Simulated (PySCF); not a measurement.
Compound: C5H12GeOS.
SMILES: `[GeH3][O][C@@H]1CCCCS1`

The closed-shell ground state was solved at several levels (PySCF, density fitting, gas phase). Geometry: PBE0-D3(BJ)/def2-SVP, one conformer, isolated molecule. The calculation is non-relativistic and has no spin–orbit coupling, an omission that weighs most on germanium.

```
         level  basis functions  total energy (Eh)  HOMO (eV)  LUMO (eV)  gap (eV)  dipole (D)
 PBE0/pcSseg-1              227         -2747.1924      -6.36       0.19      6.55        1.81
PBE0/def2-SVPD              284         -2746.9056      -6.34      -0.05      6.29        1.83
```

(1) Estimate the row for KT2/pcSseg-1, a basis of 227 functions; the other rows only guide the guess.

(2) Over all these levels, which gives the widest orbital gap and which the narrowest?

(3) How far do the dipole and the HOMO energy spread over the levels?

## Answers

(1) Total energy -2764.1415 Eh, HOMO -5.24 eV, LUMO -0.92 eV, gap 4.32 eV, dipole 1.69 D.

(2) PBE0/pcSseg-1 (global hybrid, 25 % exact exchange) has the widest, 6.55 eV, and KT2/pcSseg-1 (GGA) the narrowest, 4.32 eV. The two share the basis. From the narrowest to the widest the HOMO moves by -1.12 eV and the LUMO by +1.11 eV.

(3) The dipole runs from 1.69 to 1.83 D (mean 1.78 D) and the HOMO from -6.36 to -5.24 eV.

Wall time of the runs with 20 atoms in the input: PBE0/pcSseg-1 NMR shielding, 1.7 min; KT2/pcSseg-1 NMR shielding, 1.9 min; TDDFT PBE0/def2-SVPD, 5.5 min. They ran on one thread of Arm Neoverse N1. This isn't a like-for-like benchmark. The hosts were shared, so the times are rough.
